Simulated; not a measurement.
Results of a calculation; reference values are marked as such.
Species: Rb I. Configuration: [Kr] 5s1. Level of theory: scalar-relativistic Kohn-Sham, LDA (Slater exchange, VWN5 correlation), spin-polarised, spherical densities, finite nucleus; open shells are filled with parallel spins first (spin-orbit coupling, left out, can overturn this in heavy ions); Fermi nuclear charge, rms radius 4.2036 fm (a radial shooting solver on a logarithmic mesh with Libxc functionals).

Normalised radial functions P(r) = r R(r), r in bohr:

```
   r/bohr * 5p up (the largest magnitude, 0.411, reaches the edge; | marks zero)
  0.00136                             *
 0.001858                             *
 0.002518                             *
  0.00344                             *
   0.0047                             *
  0.00637                             *
 0.008702                             *
  0.01189                             *
  0.01624                             |*
  0.02201                             |*
  0.03007                             |*
  0.04108                             | *
  0.05568                             |  *
  0.07606                             |  *
   0.1039                             |  *
   0.1408                             | *
   0.1924                             *
   0.2628                         *   |
   0.3591                        *    |
   0.4866                         *   |
   0.6648                             |*
   0.9083                             |      *
    1.231                             |         *
    1.682                             |      *
    2.297                            *|
    3.114                 *           |
    4.254       *                     |
    5.811  *                          |
    7.939      *                      |
    10.76               *             |
     14.7                        *    |
    20.08                            *|
```

5p up (empty): eigenvalue -0.899 eV, 3 radial nodes at r = 0.187, 0.632, 2.21 bohr, <r> = 7.06 bohr, 90 % of the charge inside 10.6 bohr.

The run behind this took 5.1 s of wall time on one thread (processor not recorded).
